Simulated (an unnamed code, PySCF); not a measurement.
Molecule: 3,4-difluoro-2H-oxete, C₃H₂F₂O (charge 0, singlet). 
Structure (B3LYP-D3(BJ)/def2-TZVP (unnamed code) minimum search):
```xyz
8

F      0.3162     1.9561     0.2651
C     -0.1072     0.7109     0.0928
C      0.4181    -0.4980    -0.0596
F      1.5755    -1.0970    -0.1210
O     -0.7465    -1.2218    -0.1743
C     -1.4652     0.0739    -0.0133
H     -2.0781     0.0420     0.8852
H     -2.0498     0.2804    -0.9075
```
Charge 0, spin multiplicity 1.

Total electronic energies in hartree. Correlated levels leave the core frozen unless marked. No spin-orbit coupling. Non-relativistic. CBS marks a two-point X^-3 extrapolation of the correlation energy; Hartree-Fock from the larger set. The bracket is a focal-point correction in the basis named.

```
level                                                                 program  energy (Eh)
-------------------------------------------------------------  --------------  -----------
HF/aug-cc-pVTZ                                                        unnamed   -388.55165
HF-D3(BJ)/def2-TZVPD                                            PySCF + dftd3   -388.60922
BLYP-D3(BJ)/def2-TZVPD                                        unnamed + dftd3   -390.44869
BHLYP-D3(BJ)/def2-TZVPD                                       unnamed + dftd3   -390.31927
BHLYP-D4/def2-TZVPD                                           unnamed + dftd4   -390.31860
HSE06/def2-TZVPD                                                      unnamed   -390.08177
wB97M-V/def2-TZVPD                                                    unnamed   -390.39490
B2GP-PLYP/def2-TZVPD                                                  unnamed   -390.17784
PBE-QIDH/def2-TZVPD                                                   unnamed   -390.03847
MP2/STO-3G                                                            unnamed   -383.45631
RI-MP2/CBS(cc-pVTZ,cc-pVQZ)                                           unnamed    -389.9398
SCS-MP2/aug-cc-pVDZ                                                   unnamed   -389.41170
SCS-MP2/cc-pVDZ                                                       unnamed   -389.32959
CCSD/cc-pwCVTZ                                                        unnamed   -389.77943
RI-MP2/CBS(aug-cc-pVTZ,aug-cc-pVQZ)+[CCSD(T)-MP2]/aug-cc-pVTZ         unnamed    -390.0043
```

Totals of different functionals don't rank their quality; only differences between species are comparable.
